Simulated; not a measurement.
The numbers below are computed, except where a source is named.
All-electron atom: Ge29+ in [He] 2s1. Code: a radial shooting solver on a logarithmic mesh with Libxc functionals. Model: non-relativistic Kohn-Sham, TPSS, spin-polarised, spherical densities, point nucleus; open shells are filled with parallel spins first; meta-GGA in the generalised Kohn-Sham scheme.

Unscreened Slater integrals over Kohn-Sham orbitals (eV). They are taken over the spin-up orbitals.

F0(2s,2s): 125.94
F0(2s,1s): 175.77
G0(2s,1s): 17.884
F0(1s,1s): 537.71

Cost: the calculation behind this took 0.22 s of wall time on one thread (processor not recorded).
